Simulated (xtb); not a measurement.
A geometry relaxed with xtb with GFN2-xTB, charge 0, multiplicity 1:

```xyz
10

B      2.1081    -0.0082     0.0066
C      0.5760     0.0662    -0.1294
N     -0.3726    -0.3104     0.6014
C     -1.7347    -0.1079     0.2155
H      2.6878     0.8985     0.4603
H      2.6829    -0.9081    -0.4661
H      0.3560     0.5722    -1.1052
H     -1.8527     0.3947    -0.7563
H     -2.2236     0.4837     0.9909
H     -2.2273    -1.0808     0.1824
```

Task: Write the SMILES and the bond lengths and angles.

Result: `B/C=N/C`
Bonds (Å): B1–C2 1.540, B1–H5 1.168, B1–H6 1.168, C2–N3 1.255, C2–H7 1.121, N3–C4 1.430, C4–H8 1.100, C4–H9 1.091, C4–H10 1.091. Bond angles (°): C2–B1–H5 119.4, C2–B1–H6 119.4, H5–B1–H6 120.7, B1–C2–N3 133.3, B1–C2–H7 107.1, N3–C2–H7 119.6, C2–N3–C4 121.3, N3–C4–H8 113.9, N3–C4–H9 108.2, N3–C4–H10 108.2, H8–C4–H9 109.4, H8–C4–H10 109.4, H9–C4–H10 107.6.
